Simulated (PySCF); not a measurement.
Input of a run (PBE0-D3(BJ)/def2-SVP geometry optimisation, gas phase (PySCF 2.14.0)), started from GFN2-xTB:
```
{"job": {"xc": "PBE0", "basis": "def2-SVP", "d3": "d3bj", "grid": 1, "kind": "geom"}, "charge": 0, "multiplicity": 1}
F     -2.413455    -1.568700    -0.205680
C     -2.454981    -0.485875     0.620645
F     -3.777097    -0.185780     0.776829
Si    -1.509429     1.020883    -0.159444
C      0.265417     0.511665    -0.122476
C      1.427690     0.166831    -0.120659
Ge     3.239655    -0.393296    -0.131368
H     -2.088178    -0.820563     1.601300
H     -1.770027     2.159780     0.721682
H     -2.001212     1.186599    -1.525168
H      3.719022    -0.392189    -1.541607
H      3.320050    -1.763463     0.446768
H      4.038156     0.564595     0.685387
```

Output (energies in Eh, forces in Eh/bohr):
```
step   0  E = -2682.72696178  max force = 0.027792
step   1  E = -2682.73057950  max force = 0.005736
step   2  E = -2682.73113979  max force = 0.003116
step   3  E = -2682.73129526  max force = 0.001595
step   4  E = -2682.73136487  max force = 0.000812
step   5  E = -2682.73140821  max force = 0.001100
step   6  E = -2682.73142129  max force = 0.000759
step   7  E = -2682.73142285  max force = 0.000242
optimisation converged
```

Summarise the run.

The energy falls by 11.7 kJ/mol over 8 energy and gradient evaluations, the largest force component goes from 0.0278 to 2.4e-04 Eh/bohr, and the atoms move by 0.063 Å rms after alignment. Among the bonds, Ge7–H11, Ge7–H12 and Ge7–H13 change most and about equally (+0.044 to +0.045 Å). Bonds longer at the end by more than 0.005 Å: 8 of 12; shorter: 3. Among the angles that change most is C2–Si4–C5, from 104.2° to 108.4°. The energy never rose by more than 1e-6 Eh on the way. The first step brought 81 % of the lowering.

What are the final bond lengths?

F1–C2 1.357 Å, C2–F3 1.360 Å, C2–Si4 1.922 Å, Si4–C5 1.829 Å, C5≡C6 1.224 Å, C6–Ge7 1.906 Å, C2–H8 1.106 Å, Si4–H9 1.490 Å, Si4–H10 1.488 Å, Ge7–H11 1.535 Å, Ge7–H12 1.535 Å, Ge7–H13 1.535 Å. Numbering counts from 1 in the input's order; the species is `FC(F)[SiH2]C#[C][GeH3]`.

The run used 150 basis functions and 56 SCF cycles in all.

Whether it is a minimum is left open (no frequencies). The numbers are those of one conformer.

The values belong to the conformer `[F:1][CH:2]([F:3])[SiH2:4][C:5]#[C:6][GeH3:7]`: F1–C2–Si4–C5 -65°.

Timing: the PBE0-D3(BJ)/def2-SVP geometry optimisation behind this (13 atoms in its input) needed 4.1 min of wall time on one thread (processor not recorded).
